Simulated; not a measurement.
Reactions of `OC(O)([SiH3])[SiH3]`.

Isolated molecules relaxed with PBE0-D4/def2-TZVP; ΔE leaves out vibrations. CBS: MP2 limit from def2 TZ/QZ plus the TZ coupled-cluster correction, frozen cores. This one scheme is used for every species. DFT in def2-TZVPP. B3LYP here is the variant with VWN-RPA as its local correlation; programs differ in this. One conformer a species, not always the lowest.

```json
{"reaction": "`OC(O)([SiH3])[SiH3]` + `[SiH3]C1=CN1` → `[SiH3]C1=CN1[SiH3]` + `OC(O)[SiH3]`", "CCSD/CBS(def2) (eV)": "-0.62", "B2PLYP (eV)": "-0.67", "HF/CBS(def2) (eV)": "-0.79", "B3LYP-D4 (eV)": "-0.64"}
{"reaction": "`OC(O)([SiH3])[SiH3]` + `FBS` → `[SiH3]BS` + `OC(O)(F)[SiH3]`", "CCSD/CBS(def2) (eV)": "1.38", "B2PLYP (eV)": "1.38", "HF/CBS(def2) (eV)": "1.30", "B3LYP-D4 (eV)": "1.38"}
{"reaction": "`OC(O)([SiH3])[SiH3]` + H₂O → `OC(O)(O)[SiH3]` + SiH₄", "CCSD/CBS(def2) (eV)": "-0.03", "B2PLYP (eV)": "-0.12", "HF/CBS(def2) (eV)": "-0.34", "B3LYP-D4 (eV)": "-0.07"}
{"reaction": "`OC(O)([SiH3])[SiH3]` → `C[SiH2][SiH](O)O`", "CCSD/CBS(def2) (eV)": "-4.10", "B2PLYP (eV)": "-4.04", "HF/CBS(def2) (eV)": "-4.19", "B3LYP-D4 (eV)": "-3.94"}
{"reaction": "`OC(O)([SiH3])[SiH3]` → `OC[SiH2][SiH2]O`", "CCSD/CBS(def2) (eV)": "-1.76", "B2PLYP (eV)": "-1.71", "HF/CBS(def2) (eV)": "-1.86", "B3LYP-D4 (eV)": "-1.65"}
{"reaction": "`OC(O)([SiH3])[SiH3]` → `OC(O)[SiH2][SiH3]`", "CCSD/CBS(def2) (eV)": "-0.38", "B2PLYP (eV)": "-0.38", "HF/CBS(def2) (eV)": "-0.43", "B3LYP-D4 (eV)": "-0.36"}
{"reaction": "`OC(O)([SiH3])[SiH3]` → `CO[SiH2]O[SiH3]`", "CCSD/CBS(def2) (eV)": "-4.36", "B2PLYP (eV)": "-4.34", "HF/CBS(def2) (eV)": "-4.90", "B3LYP-D4 (eV)": "-4.21"}
{"reaction": "`OC(O)([SiH3])[SiH3]` → `OC(O)[SiH3]` + `[SiH2]`", "CCSD/CBS(def2) (eV)": "2.02", "B2PLYP (eV)": "2.01", "HF/CBS(def2) (eV)": "1.74", "B3LYP-D4 (eV)": "2.07"}
{"reaction": "`OC(O)([SiH3])[SiH3]` + `NBS` → `[SiH3]NBS` + `OC(O)[SiH3]`", "CCSD/CBS(def2) (eV)": "-0.83", "B2PLYP (eV)": "-0.83", "HF/CBS(def2) (eV)": "-1.05", "B3LYP-D4 (eV)": "-0.76"}
{"reaction": "`OC(O)([SiH3])[SiH3]` → `O[SiH2]C(O)[SiH3]`", "CCSD/CBS(def2) (eV)": "-1.85", "B2PLYP (eV)": "-1.80", "HF/CBS(def2) (eV)": "-1.94", "B3LYP-D4 (eV)": "-1.73"}
```

Question: Give the CCSD(T)/CBS values in the same order. (An estimate is asked.)

Answer: the program gave: -0.61, 1.39, 0.00, -4.05, -1.71, -0.37, -4.26, 2.10, -0.80, -1.81 eV.

Largest T1 diagnostic: 0.015, for `[SiH3]BS`.

Wall-clock times of runs on species here (3 to 13 atoms): PBE0-D4/def2-TZVPP single point (18 runs), 0.2 to 4.5 s each; B3LYP-D4/def2-TZVPP single point (18 runs), 0.25 to 7 s each; PBE0-D4/def2-TZVP relaxation (18 runs), 0.8 s to 2.4 min each; CCSD(T)/def2-TZVPP single point (18 runs), 0.3 s to 5.5 min each; PBE0-D4/def2-TZVP vibrational analysis (12 runs), 0.8 s to 3.7 min each. They ran on 2 to 4 threads of various AMD EPYC, Arm Neoverse and Intel Xeon processors (where recorded). Some hosts were shared with other jobs. The program was a development build.
